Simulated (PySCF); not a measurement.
Several structures and their simulated spectra, in scrambled order.

A. `InChI=1S/C5H4F3OP/c1-3-9-2-4(10-3)5(6,7)8/h2H,1H3`
B. `InChI=1S/C6H5F4N/c1-4(3-11)5(7)2-6(8,9)10/h2H2,1H3/b5-4+`
C. SMILES O=C1CC=C1F

Spectrum 1. $^{13}$C{$^{1}$H} NMR (computed): δ 175.5 (C), 133.1 (C), 121.9 (C), 104.9 (C), 42.7 (CH2), 15.7 (CH3).

Spectrum 2. $^{13}$C{$^{1}$H} NMR (computed): δ 208.4 (C), 151.8 (CH), 145.3 (C), 133.4 (C), 21.4 (CH3).

Spectrum 3. $^{13}$C{$^{1}$H} NMR (computed): δ 187.6 (C, d, J = 12.0 Hz), 160.6 (C, d, J = 442.7 Hz), 146.3 (CH, d, J = 6.8 Hz), 39.4 (CH2, d, J = 24.8 Hz).

How the numbers were obtained: structure optimised with GFN2-xTB, shieldings: GIAO PBE0/pcSseg-1, couplings computed with B3LYP/pcJ-1, in PySCF 2.14.0 with density-fitted response routines (a single conformation, non-relativistic Hamiltonian, one averaged value for each set of equivalent atoms, gas phase).

Shifts are taken against calculated references (same method and geometry level): $^{13}$C (186.93 ppm) against TMS. Splittings of carbon signals by F and P are missing where no couplings were computed. One-bond C–F couplings are unscaled and too large by tens of Hz. Shifts are as computed. Against solution values, carbons near 30 ppm lie about +3 ppm off and those near 130 ppm about +5 ppm. Of 1211 compounds with measured shifts, 218 miss one by over three times the rms of a fit or turn the order of signals round; such compounds aren't used in these exercises.

Question: Match each spectrum to its structure.

Answer: 1–B, 2–A, 3–C.

- Spectrum 1 (B): 6 $^{13}$C signals; δC 133.1 is a CF3 carbon; δC 121.9 is a nitrile carbon.
- Spectrum 2 (A): 5 $^{13}$C signals; δC 133.4 is a CF3 carbon; δC 21.4 is a methyl carbon on an aromatic ring.
- Spectrum 3 (C): 4 $^{13}$C signals; δC 187.6 is a ketone carbonyl carbon; δC 160.6 is an α carbon of a C=C–C=O unit.

Wall-clock times: B3LYP/pcJ-1 indirect spin-spin coupling (9 atoms), 26 s; PBE0/pcSseg-1 NMR shielding (3 runs, 9 to 16 atoms), 8.9 to 50 s each. They ran on one thread of Arm Neoverse V2 or Intel Xeon Platinum 8375C. The times give a sense of scale, and aren't a controlled comparison. The hosts were shared, so the times are rough.
